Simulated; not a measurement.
A set of 12 reactions (ligand exchange), with CCSD(T)/CBS values in kJ/mol:

```
                                                                  reaction      ΔE
                   `[SiH3][GaH2]` + `[SiH3]CS` → `[SiH3]C[S][GaH2]` + SiH₄   -90.5
     `[AlH2][CH2][CH2][GeH3]` + `OCBCl` → `ClBC[O][GeH3]` + `C[CH2][AlH2]`   -28.1
                `[NH2][Ga]([NH2])[F]` + HBr → `[NH2][Ga]([NH2])[Br]` + H–F   -49.1
         `[F][GeH2][NH][GeH3]` + CH₃NH₂ → `C[NH][GeH2][F]` + `[NH2][GeH3]`    10.4
   `F[CH]([AlH2])[SiH2][SiH3]` + `CCN` → `CC[NH][AlH2]` + `FC[SiH2][SiH3]`  -110.4
`N=C([SiH3])S` + `[OH][Al]([OH])[OH]` → `[OH][Al]([OH])[O][SiH3]` + `N=CS`  -114.6
         `FC1=C([SiH3])N1` + `O[SiH](O)S` → `O[SiH](O)S[SiH3]` + `FC1=CN1`   -22.2
          `F[SiH3]` + `[OH][Sn][O][SiH3]` → `[SiH3][O][Sn][O][SiH3]` + H–F    20.7
     `[CH3][Ti]([OH])([OH])[OH]` + HCl → `[CH3][Ti]([OH])([OH])[Cl]` + H₂O   -40.8
                               `[F][SnH2][I]` + HBr → `[F][SnH2][Br]` + HI     8.6
               `[SiH3]B[CH2][SnH3]` + `OCF` → `FCOB[SiH3]` + `[CH3][SnH3]`   -82.4
      `[SiH3][Al]([Cl])[Cl]` + `NC(N)O` → `NC(O)N[SiH3]` + `[Cl][AlH][Cl]`   -34.5
```

Isolated molecules relaxed with PBE0-D4/def2-TZVP; ΔE leaves out vibrations. CCSD(T)/CBS is the MP2 limit (def2-TZVPP, def2-QZVPP) plus CCSD(T) − MP2 in def2-TZVPP, frozen cores. This one scheme is used for every species. Functionals use def2-TZVPP. B3LYP here is the variant with VWN-RPA as its local correlation; programs differ in this. def2 core potentials past Kr. For Br, Ga, Ge, I, Sn, Ti outer-core shells are correlated without core-valence functions, which leaves a few kJ/mol of doubt a bond. Scalar relativity is left out up to krypton. Each species was taken in one conformer, which may not be the lowest.

Task: Give the mean, mean absolute and largest difference (level minus CCSD(T)/CBS, kJ/mol) for: PBE-D4, r2SCAN-D4, B3LYP-D4, ωB97X-V, B2PLYP, PBE, r2SCAN, HF/def2-TZVPP, MP2/def2-TZVPP, SCS-MP2/def2-TZVPP, CCSD(T)/def2-TZVPP, SCS-MP2/def2-QZVPP, HF/CBS(def2), CCSD/CBS(def2). (Estimate.)

Result: The calculation gave: 
```csv
level,mean,mean absolute,largest
PBE-D4,5.9,6.8,18.6
r2SCAN-D4,1.4,3.4,8.6
B3LYP-D4,-0.4,3.6,-8.9
ωB97X-V,0.0,4.9,-10.4
B2PLYP,-0.6,6.0,-11.4
PBE,6.9,8.1,20.7
r2SCAN,1.7,4.0,11.1
HF/def2-TZVPP,-7.5,11.9,-32.7
MP2/def2-TZVPP,-2.4,3.0,-8.5
SCS-MP2/def2-TZVPP,-2.9,5.6,-10.3
CCSD(T)/def2-TZVPP,-0.2,3.1,5.2
SCS-MP2/def2-QZVPP,-2.8,4.4,-10.3
HF/CBS(def2),-7.5,12.6,-34.7
CCSD/CBS(def2),-0.7,1.8,-5.6
```

The largest T1 diagnostic in the set is 0.023, for `[CH3][Ti]([OH])([OH])[OH]` (customary mark 0.02).

CCSD(T)/CBS is a level of theory with its own doubt, and the functionals carry their triple-zeta basis error, so these figures describe this set and don't rank the functionals.

Wall-clock times of runs on species here (2 to 13 atoms): PBE-D4/def2-TZVPP single point (46 runs), 0.2 to 5.5 s each on 2 to 4 threads, plus one NVIDIA H100 GPU for one of the runs; r2SCAN-D4/def2-TZVPP single point (46 runs), 0.45 to 12 s each on 2 to 4 threads, plus one NVIDIA H100 GPU for one of the runs; MP2/def2-QZVPP single point (35 runs), 4.3 to 47 s each on 2 to 4 threads, plus one NVIDIA H100 GPU for 3 of the runs; PBE0-D4/def2-TZVP vibrational analysis (39 runs), 0.8 s to 3.9 min each on 2 to 4 threads, plus one NVIDIA H100 GPU for 2 of the runs. They ran on various AMD EPYC, Arm Neoverse and Intel Xeon processors (where recorded). Some hosts and some GPUs were shared with other jobs. The program was a development build.
